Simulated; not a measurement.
Results of a calculation; reference values are marked as such.
Species: Tb2+. Configuration: [Kr] 4d10 4f9 5s2 5p5.5 5f0.5 (fractional occupations, a model configuration). Code: a radial shooting solver on a logarithmic mesh with Libxc functionals. Model: Dirac Kohn-Sham, PBE, spin-unpolarised, spherical densities, finite nucleus; open shells fill j = l - 1/2 first; Fermi nuclear charge, rms radius 5.06 fm.

Normalised radial functions P(r) = r R(r) (large component), r in bohr:

r          4f7/2
0.001726  0.0000
0.002025  0.0000
0.002396  0.0000
0.002811  0.0000
0.003299  0.0000
0.003872  0.0000
0.004543  0.0000
0.005375  0.0000
0.006307  0.0000
0.007401  0.0000
0.008686  0.0000
0.01027   0.0000
0.01206   0.0001
0.01415   0.0001
0.0166    0.0002
0.01949   0.0004
0.02305   0.0007
0.02705   0.0012
0.03174   0.0021
0.03725   0.0036
0.04407   0.0064
0.05171   0.0109
0.06068   0.0181
0.07121   0.0297
0.08357   0.0478
0.09886   0.0767
0.116     0.1171
0.1361    0.1740
0.1598    0.2506
0.189     0.3542
0.2218    0.4739
0.2603    0.6089
0.3054    0.7491
0.3584    0.8804
0.424     0.9910
0.4975    1.0537
0.5839    1.0657
0.6852    1.0274
0.8105    0.9424
0.9512    0.8325
1.116     0.7085
1.31      0.5815
1.537     0.4597
1.818     0.3438
2.134     0.2489
2.504     0.1714
2.939     0.1114
3.476     0.0655
4.079     0.0358
4.787     0.0177
5.618     0.0078
6.592     0.0029
7.798     0.0008
9.152     0.0002
10.74     0.0000
12.6      0.0000
14.91     0.0000
17.5      0.0000
20.53     0.0000

4f7/2: eigenvalue -20.616 eV, 0 radial nodes, <r> = 0.889 bohr, 90 % of the charge inside 1.55 bohr.

Timing: the run behind this took 0.2 s of wall time on one thread (processor not recorded).
